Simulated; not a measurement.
The numbers below are computed, except where a source is named.
Problem. The radon ion Rn3+, [Hg] 6p3. Level of theory: non-relativistic Kohn-Sham, exchange-only PBE, spin-polarised, spherical densities, point nucleus (a radial shooting solver on a logarithmic mesh with Libxc functionals). Every spin shell is full or empty, so the densities are truly spherical. Functionals are evaluated on that one density, not self-consistently. Rank these exchange functionals by their error against the exact value of the orbitals, and give that value: LDA, PBEsol, revPBE, PW91, PW86, OPTX, WC, SOGGA, B86b, TPSS, revTPSS, r2SCAN, Tao-Mo, MVS.

Solution. Exact: -386.490 hartree. From best to worst, with 100 (|E| - |E exact|)/|E exact| (equal figures are ties): PW91 +0.01, B86b -0.04, MVS +0.04, r2SCAN -0.22, revPBE -0.29, PW86 -0.45, TPSS -0.48, WC -0.64, Tao-Mo -0.86, revTPSS -0.93, PBEsol -1.78, SOGGA -1.79, OPTX +1.94, LDA -3.72.

Run time: the calculation behind this took 0.43 s of wall time on one thread (processor not recorded).
